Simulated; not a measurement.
Compare A (`BCB(N)[SiH3]`) with its isomer B (`BB(N)C[SiH3]`).

Gas-phase electronic energies from the program, PBE0-D4/def2-TZVP geometries. CCSD(T)/CBS adds triple-zeta CCSD(T) − MP2 to the extrapolated MP2 energy (def2 sets, frozen cores). Functionals use def2-TZVPP. B3LYP here is the variant with VWN-RPA as its local correlation; programs differ in this. Each species was taken in one conformer, which may not be the lowest.

(1) Which is lower in electronic energy at CCSD(T)/CBS, and by how much? (Estimate.)

(2) Give E(B) − E(A) in kcal/mol with B2PLYP, CCSD(T)/def2-SVP, PBE0-D4, B3LYP, LDA (SPW92), HF/def2-TZVPP, B3LYP-D4. (Estimate.)

(3) Does the order hold for the free energy at 298.15 K (harmonic terms from PBE0-D4)? (Estimate.)

Largest T1 diagnostic: 0.013.

## Answers

(1) The calculation gave: A, by 5.1 kcal/mol.

(2) Computed: B2PLYP 5.1, CCSD(T)/def2-SVP 7.8, PBE0-D4 6.1, B3LYP 5.2, LDA (SPW92) 8.2, HF/def2-TZVPP 2.3, B3LYP-D4 5.2. None reverses the order clearly.

(3) The program gave: Yes: G(B) − G(A) = +4.7 kcal/mol, for one conformer each. Modes under 60 cm⁻¹, often nearly free rotors, make the harmonic entropy too high.

Leaving LDA and LC-ωPBE aside and taking each functional with its dispersion term where it has one, the values, not all of them listed here, spread over 3.0 kcal/mol, from BHLYP-D4 to PBE-D4. LDA lies +1.2 kcal/mol from PBE without D4. From BLYP to BHLYP (50 % exact exchange), in def2-TZVPP and without D4, E(B) − E(A) moves by −1.7 kcal/mol.

Wall-clock times of runs on species here (14 atoms): PBE-D4/def2-TZVPP single point (2 runs), 1.9 to 2.5 s each; BHLYP-D4/def2-TZVPP single point (2 runs), 2.5 to 2.7 s each; CCSD(T)/def2-SVP single point (2 runs), 4.1 to 5.5 s each; PBE0-D4/def2-TZVP vibrational analysis (2 runs), 2.3 to 2.6 min each. They ran on 4 threads of Arm Neoverse V2 or Intel Xeon Platinum 8581C. The hosts were shared with other jobs. The program was a development build.
